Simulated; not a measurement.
Consider the redistribution: `O=CB[SiH3]` + `[SiH3]OC1[SiH2]S1` → `O=CBO[SiH3]` + `[SiH3]C1[SiH2]S1`.

Isolated molecules relaxed with PBE0-D4/def2-TZVP; ΔE leaves out vibrations. CCSD(T)/CBS adds triple-zeta CCSD(T) − MP2 to the extrapolated MP2 energy (def2 sets, frozen cores). Functionals use def2-TZVPP. B3LYP here is the variant with VWN-RPA as its local correlation; programs differ in this. One conformer a species, not always the lowest.

```
             level  ΔE (kJ/mol)
            PBE-D4       -226.8
         r2SCAN-D4       -243.7
           PBE0-D4       -246.6
              PBE0       -245.3
             B3LYP       -251.0
CCSD(T)/def2-TZVPP       -265.4
     HF/def2-QZVPP       -287.9
     MP2/CBS(def2)       -279.3
```

Task: What does CCSD(T)/CBS give? (Best estimate.)

Result: Computed: -267.2 kJ/mol. The listed levels differ from it by 40.4, 23.5, 20.6, 21.9, 16.2, 1.8, -20.7, -12.1 kJ/mol.

Largest T1 diagnostic among the species: 0.021, so the coupled-cluster value is less sure than usual.

In def2-TZVPP, CCSD(T) changes the Hartree–Fock value by +21.8 kJ/mol (the triples alone add +5.4 kJ/mol) and MP2 changes it by +9.7 kJ/mol. The D4 term adds −3.1 kJ/mol with B3LYP and −1.3 kJ/mol with PBE0; it sums over pairs of atoms, weighted by their polarisabilities, and B3LYP, whose exchange is more repulsive, gets the larger term. From PBE to PBE0 (25 % exact exchange), in def2-TZVPP and without D4, ΔE moves by −20.3 kJ/mol.

CCSD(T)/CBS has its own doubt, a few kJ/mol and more with outer-core shells, so smaller differences from it don't rank the levels.

Wall times of runs on species here (9 to 11 atoms): PBE-D4/def2-TZVPP single point (4 runs), 2.2 to 4.8 s each; r2SCAN-D4/def2-TZVPP single point (4 runs), 4.3 to 9.5 s each; PBE0-D4/def2-TZVP relaxation (4 runs), 24 to 54 s each; CCSD(T)/def2-TZVPP single point (4 runs), 69 s to 8.6 min each. They ran on 2 to 4 threads of Arm Neoverse V1 (where recorded). Some hosts were shared, and the program was a development build.
